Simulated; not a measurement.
`[CH3][Hf]([F])([F])[F]` + `CBCF` → `[CH3][Hf]([CH3])([F])[F]` + `FBCF` at 700 K and 1 bar (redistribution).

Calculated with an electronic-structure code (gas phase, PBE0-D4/def2-TZVP geometries, no zero-point term in ΔE). CCSD(T)/CBS adds triple-zeta CCSD(T) − MP2 to the extrapolated MP2 energy (def2 sets, frozen cores). def2 core potentials past Kr. For Hf outer-core shells are correlated without core-valence functions, which leaves a few kJ/mol of doubt a bond. Each species was taken in one conformer, which may not be the lowest.

```tsv
species	CCSD(T)/CBS energy (Eh)	H − E (kJ/mol)	S (J/(mol·K))
`[CH3][Hf]([F])([F])[F]`	-387.39130	180.5	474.9
`CBCF`	-204.28650	269.7	406.6
`[CH3][Hf]([CH3])([F])[F]`	-327.37146	280.9	546.8
`FBCF`	-264.27174	168.2	361.4
```

H − E and S are ideal-gas, rigid-rotor, harmonic terms from PBE0-D4/def2-TZVP, for one conformer and one mirror image of each species. 1 Eh = 2625.50 kJ/mol, R = 8.31446 J/(mol·K).

Problem. By hand: ΔE, ΔH, ΔS and ΔG.

Solution. ΔE = (-327.37146) + (-264.27174) − (-387.39130) − (-204.28650) = 0.03460 Eh = 90.8 kJ/mol. Δ(H − E) = 280.9 + 168.2 − 180.5 − 269.7 = -1.1, so ΔH = 89.7 kJ/mol. ΔS = 546.8 + 361.4 − 474.9 − 406.6 = 26.7 J/(mol·K). ΔG = 89.7 − 700 × (26.7)/1000 = 71.0 kJ/mol.

Problem. By hand: the equilibrium constant, and the temperature at which ΔG would vanish if ΔH and ΔS stayed fixed.

Solution. log₁₀ K = −ΔG/(RT ln 10) = -5.3. ΔG = 0 at ΔH/ΔS = 3360 K, far beyond where these terms or the molecules hold.

ΔH outweighs TΔS. A doubt of 5 kJ/mol in ΔE shifts log₁₀ K by 0.4 here. Other conformers and mirror images would add mixing entropy, several J/(mol·K) or more a flexible species. Modes under 60 cm⁻¹, often nearly free rotors, make the harmonic entropy too high. These are equilibria of isolated gas molecules and say nothing of rates. Largest T1 diagnostic: 0.016 (customary marks: 0.02 for closed shells, 0.045 for open ones).

Wall-clock times of runs on species here (7 to 11 atoms): PBE0-D4/def2-TZVP relaxation (4 runs), 16 to 98 s each; PBE0-D4/def2-TZVP vibrational analysis (4 runs), 57 s to 2.1 min each. They ran on 2 to 4 threads of various Arm Neoverse and Intel Xeon processors. The hosts were shared, and the program was a development build.
